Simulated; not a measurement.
The numbers below are computed, except where a source is named.
All-electron atom: Tc4+ in [Kr] 4d3 (the NIST ground configuration). Level of theory: scalar-relativistic Kohn-Sham, XLYP, spin-polarised, spherical densities, finite nucleus; open shells are filled with parallel spins first (spin-orbit coupling, left out, can overturn this in heavy ions); Fermi nuclear charge, rms radius 4.4112 fm (a radial shooting solver on a logarithmic mesh with Libxc functionals).

Radial electron density D(r) = 4 pi r^2 rho(r):

r (bohr)  D(r) (e/bohr)  spin D(r)
0.002272          3.849  -0.000101
0.002958          5.989  -0.000157
0.003852          9.154  -0.000239
0.005016          13.67  -0.000356
0.006531          19.81  -0.000513
0.008573          27.87  -0.000717
0.01116           36.87  -0.000943
0.01454           45.73   -0.00117
0.01893           52.34   -0.00137
0.02465           54.53   -0.00151
0.03209           51.81   -0.00159
0.04179           47.31   -0.00116
0.05485           47.32    0.00233
0.07142           55.56     0.0170
0.093             65.91     0.0622
0.1211            65.82      0.167
0.1577            52.79      0.344
0.2053            42.87      0.536
0.2674            47.76      0.587
0.3509            51.69      0.351
0.457             37.45     0.0242
0.595             18.71      0.142
0.7748            12.33       1.04
1.009             12.31       2.18
1.314             8.764       2.42
1.711             3.754       1.61
2.245            0.9529      0.608
2.924            0.1545      0.129
3.807           0.01321     0.0126
4.957         0.0004285   0.000424

D(r) has 4 maxima, at r = 0.0241, 0.107, 0.329, 0.939 bohr, and minima at 0.0483, 0.212, 0.806 bohr, inside which lie 2.03, 11.08, 29.34 electrons.

Run time: the calculation behind this took 0.3 s of wall time on one thread (processor not recorded).
